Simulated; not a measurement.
Energy profile

The step: C₂H₈OSi (CCO[SiH3]) → SiH₄O ([OH][SiH3]) + C₂H₄ (C=C); bonds formed: O2–H5; bonds broken: O2–C3, C4–H5 (atoms numbered as in the saddle structure below).

Si1  (0.325, 0.815, 1.796)
O2  (0.761, 0.179, 0.348)
C3  (-0.258, -1.095, -0.744)
C4  (-0.287, -0.229, -1.843)
H5  (0.362, 0.449, -0.881)
H6  (-1.153, 1.040, 1.860)
H7  (1.001, 2.122, 2.020)
H8  (0.681, -0.107, 2.911)
H9  (0.492, -1.869, -0.650)
H10  (-1.109, -1.180, -0.077)
H11  (0.396, -0.408, -2.665)
H12  (-1.212, 0.284, -2.076)
(Å)

Electronic energies by CCSD(T) at an estimated basis limit (MP2 extrapolated from triple and quadruple zeta, plus CCSD(T) − MP2 in triple zeta), on PBE0-D4/def2-TZVP structures; C₂H₈OSi, singlet; no counterpoise correction. Program: an electronic-structure code. Basis: def2-TZVPP and def2-QZVPP. Cores are frozen in the correlated methods. Extrapolation: Hartree–Fock as exp(−7.88 √X), correlation as X^−2.97.

**Question.** Give the profile in kcal/mol, counted from the start structure. (Judge from chemistry; the value comes from the calculation.)

**Answer.** Computed:
```tsv
point	kcal/mol
start structure	0.00
saddle	68.82
end structure	11.95
separated: SiH₄O (linked as [OH][SiH3]; Si1, O2, H5, H6, H7, H8; singlet) + C₂H₄ (linked as [CH2][CH2]; C3, C4, H9, H10, H11, H12; singlet)	15.44
```

T1 diagnostic: at most 0.020.

For scale, one of the runs: CCSD(T)/def2-TZVPP, 247 basis functions, launched by `dft run in.yaml --threads 4 --pin off --events-out ev --progress --plain --max-ram 9574MiB`. Hardware: 4 CPU threads of an Arm Neoverse V1, shared host. Wall time 2.1 min; peak host memory 5.1 GiB.
